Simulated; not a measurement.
`[GeH3][CH]1[CH2][GaH]1` + `[SiH3][SeH]` → `[SiH3][Se][GeH3]` + `[CH2]1[CH2][GaH]1` at 400 K and 1 bar (ligand exchange at a Ge–C bond).

Calculated with an electronic-structure code (gas phase, PBE0-D4/def2-TZVP geometries, no zero-point term in ΔE). CCSD(T)/CBS adds triple-zeta CCSD(T) − MP2 to the extrapolated MP2 energy (def2 sets, frozen cores). For Ga, Ge, Se outer-core shells are correlated without core-valence functions, which leaves a few kJ/mol of doubt a bond. Scalar relativity is left out up to krypton.

| species | CCSD(T)/CBS energy (Eh) | H − E (kJ/mol) | S (J/(mol·K)) |
| --- | --- | --- | --- |
| `[GeH3][CH]1[CH2][GaH]1` | -4080.30519 | 222.7 | 388.4 |
| `[SiH3][SeH]` | -2692.20088 | 107.1 | 307.6 |
| `[SiH3][Se][GeH3]` | -4769.53721 | 162.1 | 400.1 |
| `[CH2]1[CH2][GaH]1` | -2002.97474 | 174.5 | 304.8 |

H − E and S are ideal-gas, rigid-rotor, harmonic terms from PBE0-D4/def2-TZVP, for one conformer and one mirror image of each species. 1 Eh = 2625.50 kJ/mol, R = 8.31446 J/(mol·K).

Q: By hand: ΔE, ΔH, ΔS and ΔG.

A: ΔE = (-4769.53721) + (-2002.97474) − (-4080.30519) − (-2692.20088) = -0.00588 Eh = -15.4 kJ/mol. Δ(H − E) = 162.1 + 174.5 − 222.7 − 107.1 = 6.8, so ΔH = -8.6 kJ/mol. ΔS = 400.1 + 304.8 − 388.4 − 307.6 = 8.9 J/(mol·K). ΔG = -8.6 − 400 × (8.9)/1000 = -12.2 kJ/mol.

Q: By hand: the equilibrium constant, and the temperature at which ΔG would vanish if ΔH and ΔS stayed fixed.

A: log₁₀ K = −ΔG/(RT ln 10) = 1.6. ΔH and −TΔS have one sign here, so there is no such temperature.

TΔS isn't small against ΔH here. A doubt of 5 kJ/mol in ΔE shifts log₁₀ K by 0.7 here. Other conformers and mirror images would add mixing entropy, several J/(mol·K) or more a flexible species. Modes under 60 cm⁻¹, often nearly free rotors, make the harmonic entropy too high. These are equilibria of isolated gas molecules and say nothing of rates. Largest T1 diagnostic: 0.016 (customary marks: 0.02 for closed shells, 0.045 for open ones).

ΔS is within the doubt of such terms, so its sign, and with it that verdict, could turn.

Wall times of runs on species here (6 to 11 atoms): PBE0-D4/def2-TZVP relaxation (4 runs), 6.5 to 62 s each; PBE0-D4/def2-TZVP vibrational analysis (4 runs), 33 s to 3.8 min each. They ran on 2 to 4 threads of various AMD EPYC, Arm Neoverse and Intel Xeon processors (where recorded). Some hosts were shared with other jobs. The program was a development build.
